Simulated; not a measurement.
Reaction (formal loss of a carbene): `C[O][Sc]([NH2])[NH2]` → `[CH2]` (triplet) + `[NH2][Sc]([NH2])[OH]`

Calculated with an electronic-structure code (gas phase, PBE0-D4/def2-TZVP geometries, no zero-point term in ΔE). CCSD(T)/CBS is the MP2 limit (def2-TZVPP, def2-QZVPP) plus CCSD(T) − MP2 in def2-TZVPP, frozen cores. This one scheme is used for every species. Triplets are unrestricted, without spin–orbit coupling. For Sc outer-core shells are correlated without core-valence functions, which leaves a few kJ/mol of doubt a bond. Scalar relativity is left out up to krypton. One conformer a species, not always the lowest.

`C[O][Sc]([NH2])[NH2]`:

```xyz
12

C    -0.602   -1.160    2.160
O    -0.280   -0.526    0.973
Sc    0.171    0.335   -0.624
N     1.177    2.059   -0.599
N    -0.344   -0.457   -2.383
H    -1.665   -1.034    2.400
H    -0.021   -0.755    2.999
H    -0.401   -2.237    2.103
H     1.464    2.592   -1.411
H     1.497    2.567    0.215
H    -0.143   -0.065   -3.295
H    -0.853   -1.318   -2.538
```

`[CH2]` (triplet):

```xyz
3

C     0.131   -0.007    0.243
H    -0.171   -0.987   -0.094
H     0.040    0.994   -0.149
```

`[NH2][Sc]([NH2])[OH]`:

```xyz
9

N     0.407   -1.228    1.330
Sc   -0.087   -0.130   -0.259
N     0.010    1.854   -0.092
O    -0.627   -0.938   -1.860
H     0.708   -0.873    2.229
H     0.407   -2.238    1.396
H    -0.208    2.536   -0.806
H     0.292    2.369    0.734
H    -0.901   -1.353   -2.671
```

| species | CCSD(T)/CBS(def2) energy (Eh) |
| --- | --- |
| `C[O][Sc]([NH2])[NH2]` | -987.15193 |
| `[CH2]` (triplet) | -39.09499 |
| `[NH2][Sc]([NH2])[OH]` | -947.91087 |

Work out ΔE.

ΔE = (-39.09499) + (-947.91087) − (-987.15193) = 0.14607 Eh = +3.97 eV.

Largest T1 diagnostic among the species: 0.015.

In def2-TZVPP, CCSD(T) changes the Hartree–Fock value by +1.32 eV (the triples alone add +0.11 eV) and MP2 changes it by +1.39 eV. The D4 term adds +0.07 eV with B3LYP and +0.04 eV with PBE0; it sums over pairs of atoms, weighted by their polarisabilities, and B3LYP, whose exchange is more repulsive, gets the larger term.

B3LYP here is the variant with VWN-RPA as its local correlation; programs differ in this.

Wall times of runs on species here (3 to 12 atoms): PBE0-D4/def2-TZVPP single point (3 runs), 0.5 to 3.8 s each on 2 to 4 threads; CCSD(T)/def2-QZVPP single point, 5.5 s on 2 threads; PBE0-D4/def2-TZVP relaxation (3 runs), 2.4 to 34 s each on 2 to 4 threads; MP2/def2-QZVPP single point (2 runs), 9.5 to 30 s each on 4 threads; PBE0-D4/def2-TZVP vibrational analysis (3 runs), 1.9 s to 3.5 min each on 2 to 4 threads; CCSD(T)/def2-TZVPP single point (3 runs), 1 s to 6.8 min each on 2 to 4 threads. They ran on various AMD EPYC and Arm Neoverse processors. The hosts were shared, so the times are rough. The program was a development build.
